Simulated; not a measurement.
Results of a calculation; reference values are marked as such.
Task: Coulomb parameter of the 4d shell of the silver ion Ag2+ in the model configuration [Kr] 4d8 5s1, as a second difference U = [E(n + 0.5) + E(n - 0.5) - 2 E(n)] / (0.5)^2 with all orbitals relaxed. "Bare": the charge of the atom changes with n. "Screened": the 5s shell takes up the change at fixed total charge, which measures U(4d,4d) + U(5s,5s) - 2 U(4d,5s). Level of theory: scalar-relativistic Kohn-Sham, r2SCAN, spin-unpolarised, spherical densities, finite nucleus; meta-GGA in the generalised Kohn-Sham scheme; Fermi nuclear charge, rms radius 4.5454 fm (a radial shooting solver on a logarithmic mesh with Libxc functionals). Estimate both.

Result: U(bare) = 14.548 eV, U(screened by 5s) = 2.052 eV, against the Slater integral F0(4d,4d) = 19.508 eV with frozen orbitals.

Time and hardware: 5 timed runs behind this took 0.13 to 0.14 s of wall time each (median 0.13 s), on one thread (processor not recorded).
